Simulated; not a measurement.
Frontier orbitals of CH3BClFO (`OBC(F)Cl`).

Total charge 0; spin multiplicity 1. The structure was optimised at the PBE0-D4/def2-TZVP level. It is one conformer, not always the lowest. Basis def2-TZVPP, the Gaussian-basis code of the program.

Orbital energies of one run (eV). Highest occupied ones, from the top: -10.84, -11.72, -12.22, -13.21, -13.78, -14.10, -14.43, -16.58, -17.54, -17.77, -19.02, -21.92, -26.97, -32.22. Empty: 1.13, 2.20, 2.67, 3.33, 3.61, 4.35.

(1) Which functional gave them?
A. BLYP
B. r2SCAN
C. LDA (SPW92)
D. ωB97M-V

Answers

(1) D. HOMO energies: ωB97M-V -10.84, LDA (SPW92) -7.20, r2SCAN -7.38, BLYP -6.97 eV.

Wall time of a run on this molecule: PBE0-D4/def2-TZVP vibrational analysis, 2.3 min. It ran on 2 threads of Arm Neoverse V1. Shared host; development build.
